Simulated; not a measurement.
Initial-state core-level shifts of neutral dubnium when its valence configuration changes from [Rn] 5f14 6d3 7s2. All-electron calculation, Dirac Kohn-Sham, BLYP, spin-unpolarised, spherical densities, finite nucleus; open shells fill j = l - 1/2 first; Fermi nuclear charge, rms radius 5.96 fm (estimated from 0.836 A^(1/3) + 0.57 fm). Program: a radial shooting solver on a logarithmic mesh with Libxc functionals. Shifts are changes of the shell-averaged eigenvalues in eV (positive: less bound); the change of the density at the nucleus, which sets a Mossbauer isomer shift, is in e/bohr^3, on a base of 1.879e+07.

valence                1s       3s       3p       5p  density at nucleus
5f14 6d2 7s2 7p1   -2.499   -2.552   -2.552   -2.560                +206
5f14 6d3.5 7s1.5   +0.528   +0.559   +0.559   +0.564                -311
5f13 6d3 7s2 7p1   -8.634   -9.617   -9.616   -9.100                +680
5f11 6d3 7s2 7p3  -28.681  -31.942  -31.933  -29.872               +2248
5f14 6d3 7p2       -2.291   -2.264   -2.265   -2.269               -1010
5f14 6d3 7s1 7p1   -1.191   -1.176   -1.176   -1.178                -482
5f14 6d1 7s2 7p2   -5.198   -5.316   -5.315   -5.325                +453
5f11 6d4 7s2 7p2  -24.425  -27.628  -27.621  -25.611               +1958
5f14 6d2 7s1 7p2   -3.648   -3.692   -3.692   -3.702                -321

Cost: 10 timed runs behind this took 0.22 to 0.24 s of wall time each (median 0.23 s), on one thread (processor not recorded).
